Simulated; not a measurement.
A set of 12 reactions (ligand exchange), with CCSD(T)/CBS values in kJ/mol:

```csv
reaction,ΔE
`[CH3][Al]([F])[C]#N` + CH₃OH → `C[O][Al]([CH3])[F]` + `C#N`,-68.2
`F[SiH2][SiH](F)Br` + `O=CO` → `O=CO[SiH](F)Br` + `F[SiH3]`,-110.4
`C[O][Hf]([Cl])([N](C)C)[N](C)C` + `CNC` → `C[N](C)[Hf]([Cl])([N](C)C)[N](C)C` + CH₃OH,64.6
`[GeH3][GeH2][SiH2][GeH2][GeH3]` + `CO[SiH](O)F` → `CO[SiH](F)[O][GeH3]` + `[GeH3][SiH2][GeH2][GeH3]`,2.8
`CB(F)[SiH2]F` + PH₃ → `F[SiH2]P` + `CBF`,-49.9
`[SiH3][SiH2][O][SnH3]` + `BN[SiH2]Cl` → `BN([SiH3])[SiH2]Cl` + `[SiH3][O][SnH3]`,-44.6
`C[O][Al]([CH3])[F]` + `[SiH3]S` → `[CH3][Al]([F])[S][SiH3]` + CH₃OH,14.8
`CN([SiH3])[SiH2]F` + `B[SeH]` → `B[Se][SiH2]F` + `CN[SiH3]`,22.5
`[OH][Hf]([Cl])([Cl])[Cl]` + `CCNC` → `CC[N](C)[Hf]([Cl])([Cl])[Cl]` + H₂O,49.6
`[SiH3][SiH2][O][SnH3]` + H₂Te → `[SiH3][SiH2][TeH]` + `[OH][SnH3]`,35.2
`[CH3][SnH]([F])[SiH2]F` + `CC(C)(C)N` → `[CH3][SnH]([F])[NH]C(C)(C)C` + `F[SiH3]`,2.5
`[SiH]O[SiH3]` + `[OH][GeH2][SiH3]` → `[SiH3][O][GeH2][SiH3]` + `O[SiH]`,-10.3
```

Isolated molecules relaxed with PBE0-D4/def2-TZVP; ΔE leaves out vibrations. CBS: MP2 limit from def2 TZ/QZ plus the TZ coupled-cluster correction, frozen cores. This one scheme is used for every species. DFT in def2-TZVPP. B3LYP here is the variant with VWN-RPA as its local correlation; programs differ in this. Elements past krypton have def2 core potentials. For Br, Ge, Hf, Se, Sn, Te outer-core shells are correlated without core-valence functions, which leaves a few kJ/mol of doubt a bond. Scalar relativity is left out up to krypton. One conformer a species, not always the lowest.

Q: Give the mean, mean absolute and largest difference (level minus CCSD(T)/CBS, kJ/mol) for: PBE-D4, r2SCAN-D4, PBE0-D4, B3LYP-D4, r2SCAN, PBE0, B3LYP, HF/def2-TZVPP, MP2/def2-TZVPP, CCSD(T)/def2-TZVPP, MP2/def2-QZVPP, SCS-MP2/def2-QZVPP, HF/CBS(def2), MP2/CBS(def2). (Estimate.)

A: Computed: 
```
             level  mean  mean absolute  largest
            PBE-D4   6.3           10.7     31.1
         r2SCAN-D4   3.6            4.5     14.2
           PBE0-D4   5.0            8.8     21.7
          B3LYP-D4   4.5            5.7     11.7
            r2SCAN   4.4            5.7     17.0
              PBE0   7.4           10.9     27.4
             B3LYP   8.5           10.9     26.1
     HF/def2-TZVPP   5.5           14.8     40.1
    MP2/def2-TZVPP  -3.6            4.3     -9.9
CCSD(T)/def2-TZVPP   0.6            2.6      7.4
    MP2/def2-QZVPP  -4.1            4.1    -10.2
SCS-MP2/def2-QZVPP  -2.2            4.6    -11.1
      HF/CBS(def2)   5.1           15.6     40.2
     MP2/CBS(def2)  -4.3            4.7     -9.5
```

The largest T1 diagnostic in the set is 0.016, for `O=CO` (customary mark 0.02).

CCSD(T)/CBS is a level of theory with its own doubt, and the functionals carry their triple-zeta basis error, so these figures describe this set and don't rank the functionals.

Wall times of runs on species here (3 to 29 atoms): PBE-D4/def2-TZVPP single point (43 runs), 0.25 to 9.5 s each on 2 to 11 threads, plus one NVIDIA H100 GPU for 7 of the runs; r2SCAN-D4/def2-TZVPP single point (43 runs), 0.45 to 27 s each on 2 to 11 threads, plus one NVIDIA H100 GPU for 7 of the runs; MP2/def2-QZVPP single point (32 runs), 3.1 to 45 s each on 2 to 11 threads, plus one NVIDIA H100 GPU for 8 of the runs; PBE0-D4/def2-TZVP vibrational analysis (31 runs), 0.8 s to 5.2 min each on 2 to 4 threads, plus one NVIDIA H100 GPU for 3 of the runs. They ran on various AMD EPYC, Arm Neoverse and Intel Xeon processors (where recorded). Some hosts and some GPUs were shared, so the times are rough. The program was a development build.
